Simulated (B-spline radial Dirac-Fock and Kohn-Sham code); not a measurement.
# How the binding energies of Rh⁴⁺ add up

System: Rh⁴⁺, configuration 1s2 2s2 2p6 3s2 3p6 3d10 4s2 4p6 4d5, inside a Watson sphere of charge -4 and radius 1.8 Å (a model of the Madelung potential; inside it an electron's potential energy is raised by 32.0 eV); nuclear rms radius 4.4945 fm (A = 103).

Model: Dirac-Fock energy differences between relaxed states, corrected for Breit and QED terms. Program: a radial atomic solver. Correlation energy is missing from these numbers. Energies are counted from the vacuum level.

All terms are in eV, carry their sign (relaxation lowers the binding energy) and add up to the binding energy; ⟨r⟩ is the mean radius of the orbital in the initial state.

```csv
subshell,−ε (Koopmans),relaxation,Breit,self-energy,vacuum polarisation,binding energy,⟨r⟩ (bohr)
1s,23382.2,-58.42,-45.33,-25.91,3.16,23255.7,0.033
2s,3491.2,-29.40,-3.96,-3.06,0.35,3455.1,0.141
2p1/2,3223.4,-32.49,-6.75,0.26,-0.01,3184.5,0.120
2p3/2,3078.0,-31.60,-4.46,-0.03,-0.02,3041.9,0.125
3s,678.0,-10.34,-0.52,-0.58,0.06,666.6,0.388
3p1/2,571.9,-10.65,-0.95,0.05,0.00,560.3,0.381
3p3/2,546.0,-10.31,-0.54,0.00,0.00,535.2,0.392
3d3/2,359.6,-11.52,-0.23,0.06,0.00,347.9,0.367
3d5/2,354.5,-11.36,-0.06,0.04,0.00,343.1,0.371
4s,122.0,-2.11,-0.08,-0.10,0.01,119.7,0.972
4p1/2,86.23,-1.87,-0.13,0.01,0.00,84.24,1.039
4p3/2,81.94,-1.76,-0.06,0.00,0.00,80.11,1.064
4d,30.22,-1.09,0.01,0.01,0.00,29.14,1.311
```

For the deepest level, K (1s), the Breit terms make up -0.195 % of the binding energy, QED -0.098 % and orbital relaxation -0.251 %.

Spin-orbit splittings: 2p 142.5 eV, 3p 25.19 eV, 3d 4.72 eV, 4p 4.13 eV.

Values without a named source are computed, but for edge energies of neutral atoms, which are taken from tables.
